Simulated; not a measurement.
Polarisability of the polonium ion Po4+, [Hg], at imaginary frequency. Calculated with a radial shooting solver on a logarithmic mesh with Libxc functionals: scalar-relativistic Kohn-Sham, LDA (Slater exchange, VWN5 correlation), spin-unpolarised, spherical densities, finite nucleus; Fermi nuclear charge, rms radius 5.5628 fm. Response by self-consistent Sternheimer equations with the Hartree and adiabatic LDA kernel, the relativistic mass of each level held fixed and spin-orbit coupling left out.

| w (hartree) | alpha1(iw) (bohr^3) | alpha2(iw) (bohr^5) |
|---|---|---|
| 0.00266 | 7.148 | 16.05 |
| 0.0143 | 7.146 | 16.05 |
| 0.0360 | 7.132 | 16.03 |
| 0.0697 | 7.089 | 16.00 |
| 0.118 | 6.981 | 15.90 |
| 0.186 | 6.754 | 15.69 |
| 0.280 | 6.334 | 15.27 |
| 0.413 | 5.662 | 14.46 |
| 0.605 | 4.752 | 13.05 |
| 0.892 | 3.726 | 10.85 |
| 1.35 | 2.719 | 7.996 |
| 2.12 | 1.788 | 5.058 |
| 3.59 | 0.9722 | 2.633 |
| 6.94 | 0.3859 | 0.9924 |
| 17.5 | 0.09571 | 0.1978 |

Static values: alpha1 = 7.148 bohr^3 (1.059 angstrom^3; uncoupled 13.38), alpha2 = 16.05 bohr^5, alpha3 = 87.09 bohr^7.

Timing: the calculation behind this took 1.5 s of wall time on one thread (processor not recorded).
